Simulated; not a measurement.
Isolated molecules relaxed with PBE0-D4/def2-TZVP; ΔE leaves out vibrations. CCSD(T)/CBS is the MP2 limit (def2-TZVPP, def2-QZVPP) plus CCSD(T) − MP2 in def2-TZVPP, frozen cores. This one scheme is used for every species. DFT in def2-TZVPP. B3LYP here is the variant with VWN-RPA as its local correlation; programs differ in this. One conformer a species, not always the lowest.

Consider the redistribution: `C=CC[SiH](OC)OC` + `N#CB(Cl)Cl` → `CO[SiH](C#N)OC` + `C=CCB(Cl)Cl`.

Question: Is it downhill or uphill in electronic energy at CCSD(T)/CBS, and by how much? (Best estimate.)

Answer: the program gave: Downhill: ΔE = -17.6 kJ/mol.

Question: What do these levels give: r2SCAN-D4, PBE0-D4, B3LYP-D4, B2PLYP, PBE, r2SCAN, B3LYP, MP2/def2-TZVPP, CCSD(T)/def2-TZVPP, HF/def2-QZVPP, MP2/CBS(def2), CCSD/CBS(def2)? (An estimate is asked.)

Answer: The calculation gave: r2SCAN-D4 -10.2, PBE0-D4 -9.5, B3LYP-D4 -9.6, B2PLYP -13.7, PBE -5.2, r2SCAN -11.0, B3LYP -11.7, MP2/def2-TZVPP -15.6, CCSD(T)/def2-TZVPP -15.2, HF/def2-QZVPP -29.8, MP2/CBS(def2) -18.0, CCSD/CBS(def2) -19.9 kJ/mol.

Largest T1 diagnostic among the species: 0.014.

From PBE to PBE0 (25 % exact exchange), in def2-TZVPP and without D4, ΔE moves by −5.7 kJ/mol. In def2-TZVPP, CCSD(T) changes the Hartree–Fock value by +14.0 kJ/mol (the triples alone add +2.3 kJ/mol) and MP2 changes it by +13.6 kJ/mol.

Wall-clock times of runs on species here (5 to 20 atoms): PBE0-D4/def2-TZVPP single point (4 runs), 2.1 to 9.5 s each on 2 to 4 threads, plus one NVIDIA H100 GPU for 2 of the runs; PBE0-D4/def2-TZVP vibrational analysis (2 runs), 79 s to 3.2 min each on 2 to 4 threads. They ran on AMD EPYC 7R13 or Arm Neoverse V2 (where recorded). Some hosts and some GPUs were shared with other jobs. The program was a development build.
